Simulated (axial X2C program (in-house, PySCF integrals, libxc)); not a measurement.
## Low determinants of MtSi at the PBE0 level, two-component

All values were computed with an axial X2C code built on PySCF integrals. Two-component (2c) means X2C with spin–orbit coupling and atomic mean-field two-electron Coulomb terms, the Gaunt term switched off. Basis: Mt dyall-v2z [12s14p11d8f], Si dyall-v2z [7s7p1d] (cores contracted in-house); Gaussian nuclei, density fitting, unrestricted open shells. Masses: Mt 278 u (mass number), Si 27.977 u.

Search at 2.167 Å (vertical energies from the lowest determinant):

```tsv
ΔE (eV)	state	electrons beyond evenly filled partner blocks	electrons in ±ω = 1/2, 3/2, 5/2, 7/2
0.00	Ω = 5/2	ω = 5/2	68 36 15 4
0.93	Ω = 1/2	ω = 1/2	69 36 14 4
1.31	Ω = 1/2	ω = -1/2, ω = -3/2, ω = 5/2	69 35 15 4
1.31	Ω = 3/2	ω = 3/2	68 35 16 4
1.43	Ω = 3/2	ω = 1/2, ω = -3/2, ω = 5/2	69 35 15 4
1.46	Ω = 7/2	ω = -1/2, ω = 3/2, ω = 5/2	69 35 15 4
1.59	Ω = 7/2	2 × ω = 1/2, ω = 5/2	68 36 15 4
```

Lowest determinant, Ω = 5/2 (⟨Sz⟩ = 0.50, ⟨Lz⟩ = 2.00 at PBE0): Re = 2.161 Å, ωe = 551.8 cm⁻¹.

The determinant in row 2 of the search, Ω = 1/2 (⟨Sz⟩ = -0.32, ⟨Lz⟩ = 0.82 at PBE0), was followed along the bond at PBE0; measured from the minimum of the lowest determinant it gives:

Te = 0.912 eV (7353 cm⁻¹), Re = 2.205 Å, ωe = 509.0 cm⁻¹.

Question: Compare the bond of the determinant in row 2 with that of the lowest one.

Answer: At PBE0 its Re is 0.044 Å longer and its force constant, which goes as ωe², is 0.85 times that of the lowest determinant. T0 ≈ Te + Δωe/2 = 7353 + (-21) = 7332 cm⁻¹.

The search compares states at one distance, so a state with another bond length can lie lower; it is not exhaustive and yields mostly the lowest determinant of each block pattern, so other components and higher states of one pattern are missing. These are energies of single determinants, not of spin-adapted states; PBE0 term energies can be off by some tenths of an eV, and the functional has no current term.

Run times: 3 timed runs behind this (inputs of 2 atoms) needed 18 s to 2.1 min of wall time each, on one thread of Arm Neoverse N1. The hosts were shared, so the times are rough.
